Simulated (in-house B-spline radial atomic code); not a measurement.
Ionising Bh XI (Bh10+) with different functionals

Computed with an all-electron radial atomic-structure program (B-spline basis): scalar-relativistic (spin-free X2C) Hamiltonian, Fermi nucleus of rms radius 5.97332 fm, spin-polarised at highest spin, spherical fractional occupations for the functionals, and exact exchange of hybrids averaged over the configuration. The ionisation energy is the difference of two self-consistent energies, [Rn] 5f11 → [Rn] 5f10, without Breit or QED terms; ε is the level of the shell that loses the electron (its least bound occupied spin orbital). There is no spin-orbit coupling in this Hamiltonian.

```csv
method,rung,ΔSCF (eV),-ε(5f) (eV)
PBE0,global hybrid,205.11,196.44
B3LYP,global hybrid,205.01,195.58
TPSSh,global hybrid,205.10,194.17
BHandHLYP,global hybrid,204.50,199.65
r2SCAN0,global hybrid,205.13,196.55
B97-1,global hybrid,205.14,195.84
HSE06,range-separated hybrid,205.04,195.95
wB97X,range-separated hybrid,204.99,198.63
CAM-B3LYP,range-separated hybrid,204.92,197.56
LC-wPBE,range-separated hybrid,205.18,198.43
```

(1) Among the functionals, which spreads more, the ΔSCF values or the orbital energies?

(2) How do they compare with the NIST value?

## Answers

(1) The orbital energies: ΔSCF values span about 0.68 eV and the orbital energies 5.48 eV; here energy differences depend much less on the functional than eigenvalues do.

(2) NIST lists 198 eV ± 2.4 (tabulated theory, ground level to ground level). Errors run from +6.50 to +7.18 eV. The correlated functionals all miss on the same side by more than they spread, so the cause is common to them (spin-orbit coupling, Breit-QED terms, multiplet and fine-structure energies, or a listed next ion that isn't the cheapest removal here) and closeness doesn't rank the functionals.

Run times: 10 timed runs behind this took 0.55 to 3.5 s of wall time each (median 1.1 s), on one thread (processor not recorded).
